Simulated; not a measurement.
Kinetic energies: the exact non-interacting value of the Kohn-Sham orbitals and orbital-free approximations, in hartree. Species: Th4+ [Rn]; N [He] 2s2 2p3; Cs+ [Xe]; Cm3+ [Rn] 5f7. Method: non-relativistic Kohn-Sham, exchange-only B88, spin-polarised, spherical densities, point nucleus; computed with a radial shooting solver on a logarithmic mesh with Libxc functionals. Every spin shell is full or empty, so the densities are truly spherical. Functionals are evaluated on that one density, not self-consistently.

functional,Th4+,N,Cs+,Cm3+
exact,24357.4,54.4009,7553.79,28391.7
Thomas-Fermi,23278,49.404,7163.3,27160
von Weizsacker,8288.6,44.047,3042.6,9452.6
TF + vW,31567,93.451,10206,36613
TF + vW/5,24936,58.213,7771.8,29051
revAPBEK,24403,54.847,7573.6,28444
Perdew 92,24201,54.308,7502.0,28213
Thakkar,24163,54.504,7506.5,28161
LKT,28069,78.823,8949.2,32615
PG1,27247,75.049,8647.8,31678
DePristo-Kress,24312,53.995,7544.1,28338
Ernzerhof,24247,55.081,7521.2,28264

Run times: 4 timed runs behind this took 0.06 to 0.22 s of wall time each, on one thread (processor not recorded).
